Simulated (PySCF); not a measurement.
Isomers of C6H13N, mass 99.105 u with the commonest isotopes. Method: CAM-B3LYP/def2-SVPD in PySCF (dipole) on a GFN2-xTB geometry, gas phase. One conformer each, none proved a minimum here; rigid rotors.

**Question.** Order these by rotational constant A, smallest first.
A. `[CH3:1][CH2:2][CH2:3][C@@H:4]1[CH2:5][CH2:6][NH:7]1` with C1–C2–C3–C4 -179°, C2–C3–C4–C5 174°, C3–C4–C5–C6 -129°, C4–C5–C6–N7 13°, C5–C6–N7–C4 -13°, C3–C4–N7–C6 133°
B. `[CH2:1]=[C:2]([CH2:3][CH3:4])[N:5]([CH3:6])[CH3:7]` with C1–C2–C3–C4 113°
C. `[CH3:1][CH2:2][C@@H:3]1[CH2:4][CH2:5][C@@H:6]1[NH2:7]` with C1–C2–C3–C4 -174°, C5–C6–N7–H 66° and -175°, C2–C3–C4–C5 -132°, C3–C4–C5–C6 10°, C4–C5–C6–N7 105°, C2–C3–C6–C5 130°
D. `[CH3:1][C:2]([CH3:3])=[N:4][CH:5]([CH3:6])[CH3:7]` with C2–N4–C5–C6 -99° (2-isopropyliminopropane)
E. `[CH3:1]/[CH:2]=[CH:3]\[CH2:4][CH2:5][NH:6][CH3:7]` with C2–C3–C4–C5 123°, C3–C4–C5–N6 -62°, C4–C5–N6–C7 -69°

**Answer.** B (3461 MHz), E (3777 MHz), C (4095 MHz), D (4298 MHz), A (7508 MHz).

**Question.** Order these by out-of-plane moment Σ m c² = (Ia + Ib − Ic)/2, smallest first.
A. `[CH3:1]/[CH:2]=[CH:3]\[CH2:4][CH2:5][NH:6][CH3:7]` with C2–C3–C4–C5 123°, C3–C4–C5–N6 -62°, C4–C5–N6–C7 -69°
B. `[CH3:1][CH2:2][C@@H:3]1[CH2:4][CH2:5][C@@H:6]1[NH2:7]` with C1–C2–C3–C4 -174°, C5–C6–N7–H 66° and -175°, C2–C3–C4–C5 -132°, C3–C4–C5–C6 10°, C4–C5–C6–N7 105°, C2–C3–C6–C5 130°
C. `[CH3:1][C:2]([CH3:3])=[N:4][CH:5]([CH3:6])[CH3:7]` with C2–N4–C5–C6 -99° (2-isopropyliminopropane)
D. `[CH2:1]=[C:2]([CH2:3][CH3:4])[N:5]([CH3:6])[CH3:7]` with C1–C2–C3–C4 113°
E. `[CH3:1][CH2:2][CH2:3][C@@H:4]1[CH2:5][CH2:6][NH:7]1` with C1–C2–C3–C4 -179°, C2–C3–C4–C5 174°, C3–C4–C5–C6 -129°, C4–C5–C6–N7 13°, C5–C6–N7–C4 -13°, C3–C4–N7–C6 133°

**Answer.** E (17.57 u·Å²), B (25.05 u·Å²), D (31.07 u·Å²), A (32.46 u·Å²), C (44.46 u·Å²).

**Question.** Order these by rotational constant B, largest first.
A. `[CH3:1]/[CH:2]=[CH:3]\[CH2:4][CH2:5][NH:6][CH3:7]` with C2–C3–C4–C5 123°, C3–C4–C5–N6 -62°, C4–C5–N6–C7 -69°
B. `[CH3:1][CH2:2][CH2:3][C@@H:4]1[CH2:5][CH2:6][NH:7]1` with C1–C2–C3–C4 -179°, C2–C3–C4–C5 174°, C3–C4–C5–C6 -129°, C4–C5–C6–N7 13°, C5–C6–N7–C4 -13°, C3–C4–N7–C6 133°
C. `[CH3:1][C:2]([CH3:3])=[N:4][CH:5]([CH3:6])[CH3:7]` with C2–N4–C5–C6 -99° (2-isopropyliminopropane)
D. `[CH3:1][CH2:2][C@@H:3]1[CH2:4][CH2:5][C@@H:6]1[NH2:7]` with C1–C2–C3–C4 -174°, C5–C6–N7–H 66° and -175°, C2–C3–C4–C5 -132°, C3–C4–C5–C6 10°, C4–C5–C6–N7 105°, C2–C3–C6–C5 130°
E. `[CH2:1]=[C:2]([CH2:3][CH3:4])[N:5]([CH3:6])[CH3:7]` with C1–C2–C3–C4 113°

**Answer.** E (2157 MHz), D (2057 MHz), A (1616 MHz), C (1542 MHz), B (1258 MHz).

```tsv
SMILES	point group	Ia (u·Å²)	Ib (u·Å²)	Ic (u·Å²)	κ	μa (D)	μb (D)	μc (D)
C=C(CC)N(C)C	C1	146.04	234.33	318.22	-0.39	0.45	1.16	0.18
CC(C)=NC(C)C	C1	117.60	327.65	356.34	-0.91	0.90	1.47	0.79
C/C=C\CCNC	C1	133.81	312.72	381.59	-0.76	0.97	0.32	0.54
CC[C@@H]1CC[C@@H]1N	C1	123.42	245.72	319.04	-0.62	0.10	0.58	0.94
CCC[C@@H]1CCN1	C1	67.31	401.59	433.77	-0.97	0.55	0.24	1.11
```

Run times: 5 timed runs behind this (TDDFT CAM-B3LYP/def2-SVPD; inputs of 20 atoms) took 49 s to 1.9 min of wall time each (median 83 s), on one thread of Arm Neoverse N1 (where recorded). Some hosts were shared with other jobs.
